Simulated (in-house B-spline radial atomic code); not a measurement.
Binding energies in Lr95+

NIST's tabulated ground configuration is [He] 2s2 2p4; each binding energy is the energy of the ion with one electron taken from that subshell, relaxed, less that of the parent. Method: Dirac-Hartree-Fock, average of configuration, Fermi nucleus of rms radius 5.94651 fm. Calculated with an all-electron radial atomic-structure program (B-spline basis). Energies include first-order Breit, QED and recoil terms.

| subshell | X-ray name | binding energy (eV) | -ε (eV) | relaxation (eV) |
| --- | --- | --- | --- | --- |
| 1s | K | 165332 | 166381.6 | 24.5 |
| 2s | L1 | 41147.9 | 41304.0 | 2.7 |
| 2p | L2,3 | 35785 | 35880.6 | 2.9 |

Relaxation = -ε minus the binding energy without Breit, QED and recoil terms.

(1) What does it cost to remove both a 1s and a 2p electron?

(2) What does it cost to remove both a 2s and a 2p electron?

(3) What does it cost to remove two 1s electrons?

## Answers

(1) 201910 eV, which is 792.7 eV more than the two single binding energies together.

(2) 77430 eV, which is 497.6 eV more than the two single binding energies together.

(3) 333410 eV, which is 2749 eV more than the two single binding energies together.

Timing: 8 timed runs behind this took 0.18 to 0.4 s of wall time each (median 0.2 s), on one thread (processor not recorded).
